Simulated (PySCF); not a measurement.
**Structure from NMR data**

The spectra below were simulated for a compound C5H7FN2Si2.

¹H NMR (400 MHz, computed): δ 5.55 (m, 2H), 4.51 (s, 3H), 3.45 (s, 2H).

¹³C{¹H} NMR (computed): δ 180.7 (C), 132.4 (C), 123.0 (C), 119.0 (C), 21.8 (CH2).

PySCF 2.14.0 with density-fitted response routines calculation with GFN2-xTB structure and PBE0/pcSseg-1 with gauge-including orbitals; relativity neglected, rapidly exchanging positions averaged, a single conformation, in vacuum.

Chemical shifts δ = σref − σ; ¹H (σ = 31.72 ppm), ¹³C (σ = 186.93 ppm) vs TMS, all at this level.

Question: What is the structure?

Answer: 
The formula gives 5 degrees of unsaturation (no ring in the answer). 5 carbon signals for 5 carbons: no two carbons are equivalent. Carbon types of the structure: 4 × C, 1 × CH2, leaving 5 H on heteroatoms. δC 180.7, 132.4: fully substituted alkene carbon. δC 123.0, 119.0: nitrile carbon; typical of a nitrile. δC 21.8: allylic sp3 CH2; a saturated carbon with 2 carbon neighbours and no heteroatom attached. δH 5.55: hydrogen on a silicon bonded to C, F. δH 4.51: hydrogen on a silicon bonded to C. δH 3.45: hydrogen on an allylic sp3 CH2.

These data were computed for `C(C#N)/C([SiH2]F)=C(\[SiH3])C#N`.

The data come from this structure; uniqueness wasn't tested.

Splittings by ¹⁹F in the carbon and heteronuclear signals aren't shown, as no couplings were computed. Shifts are as computed. Against solution values, carbons near 30 ppm lie about +3 ppm off and those near 130 ppm about +5 ppm. Of 1309 compounds with measured shifts, 239 miss one by over three times the rms of a fit or turn the order of signals round; such compounds aren't used in these exercises. No couplings were computed; multiplicities are counted from neighbouring protons, with m where these are inequivalent, close in shift, in a saturated or five-membered ring or joined by F or P, and br s for small geminal =CH2 splittings.

The PBE0/pcSseg-1 NMR shielding run behind this (17 atoms in its input) took 79 s of wall time on one thread of Arm Neoverse N1, with a peak memory of 0.91 GiB. The host was shared with other jobs, which can slow a run.
